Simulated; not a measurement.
Task: Species: Pu. Configuration: [Xe] 4f14 5d10 5f6 6s1.5 6p6 7s2 6d0.5 (fractional occupations, a model configuration). All-electron calculation, scalar-relativistic Kohn-Sham, exchange-only PBE, spin-polarised, spherical densities, finite nucleus; open shells are filled with parallel spins first (spin-orbit coupling, left out, can overturn this in heavy ions); Fermi nuclear charge, rms radius 5.8948 fm. Program: a radial shooting solver on a logarithmic mesh with Libxc functionals. Some entries of the table are withheld. Estimate them.

| orbital | occ. | eigenvalue (hartree) | <1/r> (bohr^-1) |
|---|---|---|---|
| 1s up | 1 | -4489.910 | 127.4 |
| 1s down | 1 | -4489.909 | 127.4 |
| 2s up | 1 | -846.5241 | 30.06 |
| 2s down | 1 | -846.5228 | 30.06 |
| 2p up | 3 | -698.4681 | 24.83 |
| 2p down | 3 | -698.4669 | 24.83 |
| 3s up | 1 | -215.1986 | 11.06 |
| 3s down | 1 | -215.1761 | 11.06 |
| 3p up | 3 | -174.2914 | 9.597 |
| 3p down | 3 | -174.2678 | 9.598 |
| 3d up | 5 | -139.8334 | 8.882 |
| 3d down | 5 | -139.8149 | 8.883 |
| 4s up | 1 | -55.47620 | 4.836 |
| 4s down | 1 | -55.46050 | 4.835 |
| 4p up | 3 | -42.11620 | 4.233 |
| 4p down | 3 | -42.10274 | 4.233 |
| 4d up | 5 | -29.03417 | 3.824 |
| 4d down | 5 | -29.01925 | 3.824 |
| 4f up | 7 | -15.31799 | 3.483 |
| 4f down | 7 | -15.29504 | 3.483 |
| 5s up | 1 | -12.41411 | 2.194 |
| 5s down | 1 | -12.33568 | 2.201 |
| 5p up | 3 | -8.24916 | 1.886 |
| 5p down | 3 | -8.14454 | 1.895 |
| 5d up | 5 | -3.96223 | 1.567 |
| 5d down | 5 | -3.82795 | 1.578 |
| 6s up | 1 | -1.87183 | 0.9369 |
| 6s down | 0.5 | -1.71138 | 0.9267 |
| 6p up | 3 | -0.87838 | 0.7379 |
| 6p down | 3 | -0.75103 | 0.7171 |
| 5f up | 6 | -0.14204 | 0.9852 |
| 7s up | 1 | (1) | (2) |
| 7s down | 1 | (3) | (4) |
| 6d up | 0.5 | -0.05954 | (5) |
| 7p up | 0 | -0.03105 | 0.1864 |
| 6d down | 0 | -0.01586 | (6) |

Result: 
(1) 7s up eigenvalue (hartree): -0.14120
(2) 7s up <1/r> (bohr^-1): 0.3126
(3) 7s down eigenvalue (hartree): -0.11247
(4) 7s down <1/r> (bohr^-1): 0.2882
(5) 6d up <1/r> (bohr^-1): 0.3962
(6) 6d down <1/r> (bohr^-1): 0.3020

Cost: the calculation behind this took 0.5 s of wall time on one thread (processor not recorded).
